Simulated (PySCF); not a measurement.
The aim was a calculation of the mercaptomethyl radical CH$_{2}$SH, doublet, geometry from GFN2-xTB with CCSD/6-31G* run with PySCF.

PySCF was given this input:
```python
from pyscf import gto, scf, cc

mol = gto.M(
    atom='''
C 
S  1 1.710783
H  2 1.335220 1 97.335150
H  1 1.070826 2 115.320245 3 179.611765
H  1 1.070237 4 120.173931 2 154.559035
''',
    basis='6-31g*',
    verbose=3,
)

mf = scf.UHF(mol)
mf.kernel()

mycc = cc.CCSD(mf)
mycc.kernel()
print('E(CCSD) = %.10f' % mycc.e_tot)
```

The log (banner, timings and long lists left out):

```
Traceback (most recent call last):
  File "input.py", line 3, in <module>
    mol = gto.M(
          ^^^^^^
  File "site-packages/pyscf/gto/mole.py", line 119, in M
  File "site-packages/pyscf/gto/mole.py", line 2604, in build
  File "site-packages/pyscf/gto/mole.py", line 2392, in nelec
RuntimeError: Electron number 25 and spin 0 are not consistent
Note mol.spin = 2S = Nalpha - Nbeta, not 2S+1
```

Question: What went wrong, and how is it mended?

Answer: spin was left out for an open shell. The run stops with an error: `RuntimeError: Electron number 25 and spin 0 are not consistent`. Mend: spin=1.
```diff
     basis='6-31g*',
+    spin=1,
 )
```
The mended run converges to -437.33775 Eh.
